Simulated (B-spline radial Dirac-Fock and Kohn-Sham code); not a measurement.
## Magnetic form factor of the 6d shell of Th⁺

System: Th⁺ in the configuration [Rn] 6d1 7s2, inside a Watson sphere of charge -1 and radius 2.2 Å (a model of the Madelung potential; inside it an electron's potential energy is raised by 6.5 eV).

These are calculated numbers from a B-spline atomic structure program; the model is configuration-average Dirac-Fock orbitals. ⟨j_K⟩ is the integral of the 6d radial density with the spherical Bessel function j_K(4πsr), s = sin θ/λ.

```tsv
s (Å⁻¹)	⟨j0⟩	⟨j2⟩	⟨j4⟩
0	1.0000	0.0000	0.0000
0.05	0.8361	0.0630	0.0019
0.1	0.4882	0.1745	0.0203
0.15	0.1850	0.2271	0.0590
0.2	0.0173	0.2040	0.0970
0.25	-0.0387	0.1423	0.1163
0.3	-0.0358	0.0788	0.1138
0.35	-0.0138	0.0318	0.0959
0.4	0.0066	0.0046	0.0714
0.45	0.0186	-0.0067	0.0473
0.5	0.0225	-0.0081	0.0275
0.6	0.0162	0.0006	0.0041
0.7	0.0057	0.0088	-0.0024
0.8	-0.0010	0.0113	-0.0008
0.9	-0.0031	0.0096	0.0028
1	-0.0023	0.0063	0.0056
1.1	-0.0004	0.0031	0.0067
1.2	0.0014	0.0008	0.0064
1.4	0.0032	-0.0009	0.0039
1.6	0.0029	-0.0002	0.0013
```

Radial moments of the shell: ⟨r²⟩ = 9.746, ⟨r⁴⟩ = 165.7, ⟨r⁶⟩ = 4748 in powers of bohr.
